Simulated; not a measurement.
A nudged elastic band was laid between two geometries of ClGaH5NSi (9 atoms, charge 0, multiplicity 1).

Theory: RKS PBE-D4/def2-SVP.

```
movable images  : 7
climbing image  : yes
spring          : 5.0 eV/Å²
optimiser       : quadratic models (default)
start path      : through a guess of the saddle point
force threshold : 0.05 eV/Å
iteration limit : 60
end points      : relaxed
```

First end point:

```xyz
9
Properties=species:S:1:pos:R:3
Ga -0.456 0.560 0.243
Si 1.473 -0.832 0.510
N -1.664 0.525 -1.117
H -1.620 -0.111 -1.914
Cl -0.950 2.090 1.722
H 1.579 -1.830 -0.614
H 2.716 0.019 0.521
H 1.387 -1.577 1.815
H -2.465 1.157 -1.165
```

Last end point:

```xyz
9
Properties=species:S:1:pos:R:3
Ga -1.239 0.978 0.798
Si 1.188 -0.689 -0.398
N -1.526 0.101 -0.681
H 1.170 -0.015 -1.730
Cl -0.886 2.060 2.616
H 0.462 -1.992 -0.318
H 2.623 -0.909 0.018
H 0.711 0.272 0.709
H -2.503 0.195 -1.015
```

**Question.** What changes between the two ends?

**Answer.** Bonds broken: Ga1–Si2, N3–H4. Bonds formed: Si2–H4. ClGaH5NSi becomes ClGaHN + H4Si.

**Question.** Give the energies along the band, and the barrier.

**Answer.** The run converged. The highest image is number 5 of 0 to 8, 3.26 eV above the first end and 0.56 eV above the last; the last end lies 2.70 eV above the first. A vibrational analysis at the climbing image gives one clearly imaginary mode, 960i cm⁻¹: a first-order saddle point. The orbitals stay closed-shell, which can raise the energy where a bond breaks towards radicals; this wasn't checked here.

```json
{"image": "0", "path coordinate (Å)": "0.00", "energy (eV)": "0.00", "Ga1–Si2 (Å)": "2.39", "N3–H4 (Å)": "1.02", "Si2–H4 (Å)": "3.99"}
{"image": "1", "path coordinate (Å)": "1.01", "energy (eV)": "0.01", "Ga1–Si2 (Å)": "2.39", "N3–H4 (Å)": "1.02", "Si2–H4 (Å)": "3.99"}
{"image": "2", "path coordinate (Å)": "2.02", "energy (eV)": "0.05", "Ga1–Si2 (Å)": "2.38", "N3–H4 (Å)": "1.02", "Si2–H4 (Å)": "3.78"}
{"image": "3", "path coordinate (Å)": "3.03", "energy (eV)": "1.11", "Ga1–Si2 (Å)": "2.38", "N3–H4 (Å)": "1.02", "Si2–H4 (Å)": "3.07"}
{"image": "4", "path coordinate (Å)": "4.04", "energy (eV)": "2.11", "Ga1–Si2 (Å)": "2.67", "N3–H4 (Å)": "1.03", "Si2–H4 (Å)": "2.53"}
{"image": "5", "path coordinate (Å)": "5.05", "energy (eV)": "3.26", "Ga1–Si2 (Å)": "2.92", "N3–H4 (Å)": "1.50", "Si2–H4 (Å)": "1.67"}
{"image": "6", "path coordinate (Å)": "6.16", "energy (eV)": "2.79", "Ga1–Si2 (Å)": "3.33", "N3–H4 (Å)": "2.62", "Si2–H4 (Å)": "1.49"}
{"image": "7", "path coordinate (Å)": "7.27", "energy (eV)": "2.75", "Ga1–Si2 (Å)": "3.32", "N3–H4 (Å)": "2.83", "Si2–H4 (Å)": "1.49"}
{"image": "8", "path coordinate (Å)": "8.38", "energy (eV)": "2.70", "Ga1–Si2 (Å)": "3.18", "N3–H4 (Å)": "2.90", "Si2–H4 (Å)": "1.49"}
```

**Question.** What is the geometry of the highest image?

**Answer.** 
```xyz
9
Properties=species:S:1:pos:R:3:forces:R:3
Ga -0.911 0.831 0.673 0.00 0.00 0.00
Si 1.168 -0.915 -0.400 0.00 0.00 0.00
N -1.287 0.535 -1.026 0.00 0.00 0.00
H -0.110 -0.347 -1.304 0.00 0.00 0.00
Cl -1.161 1.635 2.646 0.00 0.00 0.00
H 1.251 -2.264 0.281 0.00 0.00 0.00
H 2.557 -0.319 -0.346 0.00 0.00 0.00
H 0.621 -0.120 0.927 0.00 0.00 0.00
H -2.127 0.964 -1.451 0.00 0.00 0.00
```

**Question.** What are the harmonic wavenumbers there?

**Answer.** 960i, 104, 108, 170, 179, 215, 392, 417, 437, 606, 776, 785, 874, 879, 916, 1164, 1437, 1626, 2115, 2135, 3383 cm⁻¹.

Run time: 5.6 min on 2 threads of Intel(R) Xeon(R) Platinum 8259CL CPU @ 2.50GHz (Skylake/Cascade Lake) (shared host), peak memory 0.18 GiB.
